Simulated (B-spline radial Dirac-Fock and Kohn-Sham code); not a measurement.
**Form factor and incoherent scattering function of Md**

System: neutral mendelevium, configuration [Rn] 5f13 6d1 7s1 (an excited configuration).

The run's input, task.json:

```json
{"items": [{
  "Z": 101,
  "q": 0,
  "cfg": [[1, 0, 2], [2, 0, 2], [2, 1, 6], [3, 0, 2], [3, 1, 6], [3, 2, 10], [4, 0, 2], [4, 1, 6], [4, 2, 10], [4, 3, 14], [5, 0, 2], [5, 1, 6], [5, 2, 10], [5, 3, 13], [6, 0, 2], [6, 1, 6], [6, 2, 1], [7, 0, 1]],
  "A": 258,
  "rrms": 5.8921,
  "do": ["scatter"],
  "s": [0.0, 0.07, 0.09, 0.1, 0.13, 0.16, 0.2, 0.24, 0.3, 0.36, 0.45, 0.55, 0.68, 0.83, 1.03, 1.26, 1.55, 1.91, 2.35, 2.9, 3.56, 4.38, 5.4],
  "pz": [0, 0.1, 0.2, 0.3, 0.4, 0.5, 0.6, 0.8, 1.0, 1.2, 1.4, 1.6, 1.8, 2.0, 2.5, 3.0, 4.0, 5.0, 7.0, 10.0, 15.0, 20.0, 30.0, 40.0, 60.0, 100.0],
  "hv_scatter": [1000, 2000, 5000, 10000, 17479.3, 20000, 200000, 500000]
}]}
```

Run with: `python xray_run.py task.json out`

Calculated with an atomic code on a B-spline grid, using Dirac-Fock orbitals of the configuration average with a finite nucleus. f₀ is the Fourier transform of the spherical electron density, S the Waller-Hartree incoherent function, and s = sin θ/λ. The electron scattering factor follows from the Mott-Bethe formula f_e = 0.023934 Å⁻¹·(Z − f₀)/s².

```csv
s (Å⁻¹),f₀,S,f_e (Å)
0,101.000,0.000,–
0.07,98.085,3.453,14.237
0.09,96.614,4.813,12.961
0.1,95.825,5.500,12.387
0.13,93.293,7.585,10.915
0.16,90.567,9.666,9.754
0.2,86.734,12.306,8.536
0.24,82.804,14.728,7.561
0.3,77.011,18.054,6.380
0.36,71.611,21.180,5.427
0.45,64.522,25.574,4.311
0.55,58.018,30.019,3.401
0.68,51.256,35.259,2.575
0.83,45.139,40.655,1.941
1.03,38.854,46.928,1.402
1.26,33.250,53.097,1.021
1.55,27.541,59.137,0.732
1.91,21.911,64.597,0.519
2.35,17.212,69.936,0.363
2.9,13.994,75.585,0.248
3.56,11.727,80.879,0.169
4.38,9.306,85.368,0.114
5.4,6.913,89.047,0.077
```

f₀ starts at the number of electrons, 101, and has fallen to half at s ≈ 0.70 Å⁻¹. The sum of ⟨r²⟩ over the electrons is 100.9 bohr². It fixes the forward electron scattering factor, f_e(0) = (a₀/3)Σ⟨r²⟩ = 17.799 Å.
